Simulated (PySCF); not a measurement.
A series of related compounds: In(NH3)Cl3 ([NH3]->[In]([Cl])([Cl])[Cl], Cl$_{3}$H$_{3}$InN); In(SMe2)Cl3 (SMILES C[S](C)->[In]([Cl])([Cl])[Cl]); SMILES C[O](C)->[In]([Cl])([Cl])[Cl], C$_{2}$H$_{6}$Cl$_{3}$InO; SMILES [Cl][In]([Cl])([Cl])<-[O]1CCCC1, C$_{4}$H$_{8}$Cl$_{3}$InO; In(NCMe)Cl3 (CC#[N]->[In]([Cl])([Cl])[Cl], C$_{2}$H$_{3}$Cl$_{3}$InN); SMILES C[NH](C)->[In]([Cl])([Cl])[Cl], C$_{2}$H$_{7}$Cl$_{3}$InN; In(py)Cl3 ([Cl][In]([Cl])([Cl])<-[n]1ccccc1, C$_{5}$H$_{5}$Cl$_{3}$InN); In(NH2tBu)Cl3 (CC(C)(C)[NH2]->[In]([Cl])([Cl])[Cl], C$_{4}$H$_{11}$Cl$_{3}$InN); In(NMe2Et)Cl3 (SMILES CC[N](C)(C)->[In]([Cl])([Cl])[Cl]); SMILES C[Se](C)->[In]([Cl])([Cl])[Cl], C$_{2}$H$_{6}$Cl$_{3}$InSe; In(CNMe)Cl3 (SMILES C[N+]#[C-]->[In]([Cl])([Cl])[Cl]); `C[NH2]->[In]([Cl])([Cl])[Cl]`, CH$_{5}$Cl$_{3}$InN.

PySCF 2.14 calculation with coordinates at the PBE0-D3(BJ)/def2-SVP level and NMR shieldings at PBE0/pcSseg-1 (def2-TZVP on In)/GIAO; no solvent, scalar relativity only through the core potential, one conformer, averaged over atoms made equivalent by symmetry, fast rotation or ring inversion.

δ = σ(ref) − σ, references computed at the same level: ³⁵Cl (σref 943.27) against HCl.

Problem. How does the ³⁵Cl shift change along the series?

Solution. 
| compound | change | δ (ppm) | HOMO–LUMO gap (eV) |
| --- | --- | --- | --- |
| In(NH3)Cl3 | base | -25 | 6.89 |
| In(SMe2)Cl3 | donor: NH3 to SMe2 | -26 | 6.58 |
| In(OMe2)Cl3 | donor: NH3 to OMe2 | -24 | 6.79 |
| In(THF)Cl3 | donor: NH3 to THF | -16 | 6.76 |
| In(NCMe)Cl3 | donor: NH3 to NCMe | -13 | 6.89 |
| In(NHMe2)Cl3 | donor: NH3 to NHMe2 | -46 | 6.94 |
| In(py)Cl3 | donor: NH3 to py | -36 | 5.98 |
| In(NH2tBu)Cl3 | donor: NH3 to NH2tBu | -4 | 6.93 |
| In(NMe2Et)Cl3 | donor: NH3 to NMe2Et | -31 | 6.91 |
| In(SeMe2)Cl3 | donor: NH3 to SeMe2 | -18 | 6.38 |
| In(CNMe)Cl3 | donor: NH3 to CNMe | -15 | 6.84 |
| In(NH2Me)Cl3 | donor: NH3 to NH2Me | -37 | 6.92 |

In is described by an effective core potential, so it has no shielding of its own here; spin–orbit effects on the atoms bonded to it, which can be large, are absent, and the values of these neighbours are rough.

Cost: 12 timed runs behind this (PBE0/pcSseg-1 In:def2-TZVP NMR shielding; inputs of 8 to 20 atoms) took 12 s to 3.9 min of wall time each (median 44 s), on one thread of various AMD EPYC, Arm Neoverse and Intel Xeon processors (where recorded). Some hosts were shared with other jobs, which can slow a run.
